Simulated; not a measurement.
The numbers below are computed, except where a source is named.
All-electron atom: Lr44+ in [Kr] 4d10 4f13. Code: a radial shooting solver on a logarithmic mesh with Libxc functionals. Model: scalar-relativistic Kohn-Sham, exchange-only LDA, spin-polarised, spherical densities, point nucleus; open shells are filled with parallel spins first (spin-orbit coupling, left out, can overturn this in heavy ions).

Radial electron density D(r) = 4 pi r^2 rho(r):

```
   r/bohr * D(r) (the largest magnitude, 208, reaches the edge; | marks zero)
 0.001005 |          *
 0.001277 |             *
 0.001624 |                 *
 0.002064 |                      *
 0.002624 |                           *
 0.003336 |                                *
  0.00424 |                                    *
  0.00539 |                                       *
 0.006853 |                                        *
 0.008711 |                                       *
  0.01107 |                                    *
  0.01408 |                                  *
   0.0179 |                                    *
  0.02275 |                                           *
  0.02892 |                                                   *
  0.03677 |                                                      *
  0.04674 |                                                 *
  0.05942 |                                           *
  0.07554 |                                             *
  0.09603 |                                                    *
   0.1221 |                                                *
   0.1552 |                                    *
   0.1973 |                                 *
   0.2508 |                                     *
   0.3188 |                            *
   0.4053 |            *
   0.5152 |  *
    0.655 *
   0.8327 *
```

D(r) has 4 maxima, at r = 0.00664, 0.0359, 0.102, 0.249 bohr, and minima at 0.0143, 0.0639, 0.184 bohr, inside which lie 1.80, 10.72, 30.75 electrons.

The run behind this took 0.24 s of wall time on one thread (processor not recorded).
